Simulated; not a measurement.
Consider the formal exchange of groups at the Si–N bond: `N[Si]1(F)CS1` + `C=C=S` → `F[SiH]1CS1` + `NC=C=S`.

Isolated molecules relaxed with PBE0-D4/def2-TZVP; ΔE leaves out vibrations. CCSD(T)/CBS is the MP2 limit (def2-TZVPP, def2-QZVPP) plus CCSD(T) − MP2 in def2-TZVPP, frozen cores. This one scheme is used for every species. DFT in def2-TZVPP. One conformer a species, not always the lowest.

CCSD(T)/CBS gives +150.2 kJ/mol.

(1) Another level gave +149.2 kJ/mol. Which?
A. PBE/def2-TZVPP
B. HF/def2-TZVPP
C. PBE0/def2-TZVPP
D. r2SCAN/def2-TZVPP

Largest T1 diagnostic among the species: 0.017.

Results:

(1) D. r2SCAN 149.2, PBE 132.6, PBE0 140.0, HF/def2-TZVPP 154.3 kJ/mol.

From PBE to PBE0 (25 % exact exchange), in def2-TZVPP and without D4, ΔE moves by +7.4 kJ/mol. The D4 term adds +3.6 kJ/mol with B3LYP and +1.9 kJ/mol with PBE0; it sums over pairs of atoms, weighted by their polarisabilities, and B3LYP, whose exchange is more repulsive, gets the larger term.

B3LYP here is the variant with VWN-RPA as its local correlation; programs differ in this.

CCSD(T)/CBS has its own doubt, a few kJ/mol and more with outer-core shells, so smaller differences from it don't rank the levels.

Wall times of runs on species here (5 to 9 atoms): PBE0-D4/def2-TZVPP single point (4 runs), 0.7 to 3.8 s each; PBE0-D4/def2-TZVP vibrational analysis (3 runs), 15 s to 1.7 min each. They ran on 2 to 4 threads of various Arm Neoverse and Intel Xeon processors. The hosts were shared, so the times are rough. The program was a development build.
